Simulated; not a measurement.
Question: Coulomb parameter of the 3d shell of the titanium ion Ti+ in the model configuration [Ar] 3d1.5 4s1.5, as a second difference U = [E(n + 0.5) + E(n - 0.5) - 2 E(n)] / (0.5)^2 with all orbitals relaxed. "Bare": the charge of the atom changes with n. "Screened": the 4s shell takes up the change at fixed total charge, which measures U(3d,3d) + U(4s,4s) - 2 U(3d,4s). Calculated with a radial shooting solver on a logarithmic mesh with Libxc functionals: Dirac Kohn-Sham, PBE, spin-unpolarised, spherical densities, finite nucleus; open shells are shared between the two j in proportion to 2j + 1; Fermi nuclear charge, rms radius 3.5921 fm. Estimate both.

Answer: U(bare) = 12.582 eV, U(screened by 4s) = 2.916 eV.

Time and hardware: 5 timed runs behind this took 0.07 to 0.08 s of wall time each (median 0.08 s), on one thread (processor not recorded).
